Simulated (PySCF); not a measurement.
From results back to the method.

(Me2Al-mu-AsH2)2, C₄H₁₆Al₂As₂.
Bonds: Al1–C2, Al1–C3, Al1–As4, Al1–As8, As4–Al5, Al5–C6, Al5–C7, Al5–As8. Hydrogens: H9, H10, H11 on C2; H12, H13, H14 on C3; H15, H16 on As4; H17, H18, H19 on C6; H20, H21, H22 on C7; H23, H24 on As8.

The closed-shell ground state was solved 3 times with PySCF (density fitting, gas phase), always in the pcSseg-1 (pcSseg-2 on Al) basis (316 functions), with these functionals: B3LYP, PBE and PBE0. Geometry: PBE0-D3(BJ)/def2-SVP, one conformer, isolated molecule. The calculation is non-relativistic and has no spin–orbit coupling, an omission that weighs most on arsenic.

```csv
row,total energy (Eh),HOMO (eV),LUMO (eV)
P,-5117.3179,-6.88,-0.95
Q,-5117.1186,-5.79,-1.68
R,-5118.4443,-6.68,-1.07
```

Problem. Which functional belongs to which row?

Solution. P = PBE0, Q = PBE, R = B3LYP. By rising HOMO–LUMO gap: PBE (GGA) 4.11 eV; B3LYP (global hybrid, 20 % exact exchange) 5.61 eV; PBE0 (global hybrid, 25 % exact exchange) 5.93 eV. Total energies of different functionals aren't bounds to one another; each is stationary for its own functional.

Wall times with 24 atoms in the input: B3LYP/pcSseg-1 Al:pcSseg-2 NMR shielding, 30 s; PBE/pcSseg-1 Al:pcSseg-2 NMR shielding, 36 s; PBE0/pcSseg-1 Al:pcSseg-2 NMR shielding, 40 s. They ran on 2 threads of AMD EPYC 9R45. The times give a sense of scale, and aren't a controlled comparison. The hosts were shared with other jobs.
